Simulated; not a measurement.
Correlation energies from several functionals, in hartree. Species: Rf3+ [Rn] 5f14 7s1; Eu2+ [Xe] 4f7; Zn [Ar] 3d10 4s2. All-electron calculation, non-relativistic Kohn-Sham, exchange-only LDA, spin-polarised, spherical densities, point nucleus. Program: a radial shooting solver on a logarithmic mesh with Libxc functionals. Every spin shell is full or empty, so the densities are truly spherical. Functionals are evaluated on that one density, not self-consistently.

| functional | Rf3+ | Eu2+ | Zn |
|---|---|---|---|
| PW92 | -11.071 | -6.1100 | -2.6504 |
| VWN5 | -11.114 | -6.1363 | -2.6627 |
| Chachiyo | -10.962 | -6.0280 | -2.6094 |
| PBE | -6.6631 | -3.4872 | -1.3984 |
| PBEsol | -7.4131 | -3.9269 | -1.6054 |
| P86 | -7.4530 | -3.9356 | -1.5927 |
| AM05 | -10.494 | -5.7245 | -2.4389 |
| TPSS | -6.6579 | -3.4882 | -1.4027 |
| revTPSS | -6.7020 | -3.5228 | -1.4270 |
| SCAN | -6.7325 | -3.5190 | -1.4241 |
| r2SCAN | -6.7337 | -3.5353 | -1.4330 |
| B95 | -8.3666 | -4.3093 | -1.6734 |

Timing: 3 timed runs behind this needed 0.25 to 0.49 s of wall time each, on one thread (processor not recorded).
